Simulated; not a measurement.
A made-up structure of C$_{2}$H$_{5}$NSi, singlet:

```
9
angstrom
C 0.9063 -0.1436 0.7137
C -0.0783 0.3480 -0.1511
N -0.1948 1.3459 -1.0162
Si -0.4422 -1.2064 0.7013
H -1.0612 1.4761 -1.5385
H 0.5649 2.0076 -1.1759
H 1.9550 -0.0574 0.5858
H -0.3771 -2.4879 -0.0389
H -1.2180 -1.3285 1.9550
```

It is relaxed with PBE-D4/def2-SVP and then PBE0-D4/def2-TZVP. Atoms count as bonded within 1.22 times the sum of their covalent radii (H–H: 0.88 Å). The end point is not checked to be a true minimum.

(1) Does its bonding change? (Judge from chemistry; the calculation decides.)

Answers

(1) Computed: No: no bond forms or breaks.

Where it ends: The first stage lowers the energy by 0.46 eV in 7 steps. It ends as C₂H₅NSi (NC1=C[SiH2]1):
| atom | x (Å) | y (Å) | z (Å) |
| --- | --- | --- | --- |
| C1 | 1.0473 | -0.1928 | 0.5528 |
| C2 | 0.0427 | 0.2710 | -0.2114 |
| N3 | -0.1873 | 1.2722 | -1.0839 |
| Si4 | -0.3993 | -1.2406 | 0.6828 |
| H5 | -1.1291 | 1.4625 | -1.3709 |
| H6 | 0.4610 | 2.0402 | -1.1411 |
| H7 | 2.0658 | 0.0970 | 0.7731 |
| H8 | -0.5217 | -2.5493 | -0.0127 |
| H9 | -1.3247 | -1.2065 | 1.8467 |

For scale, one of the runs: PBE0-D4/def2-TZVP relaxation, 160 basis functions, launched by `dft run in.yaml --threads 2 --pin off --events-out ev --progress --plain --max-ram 4352MiB`. Hardware: 2 CPU threads of an Arm Neoverse V2, shared host. Wall time about 41 s.
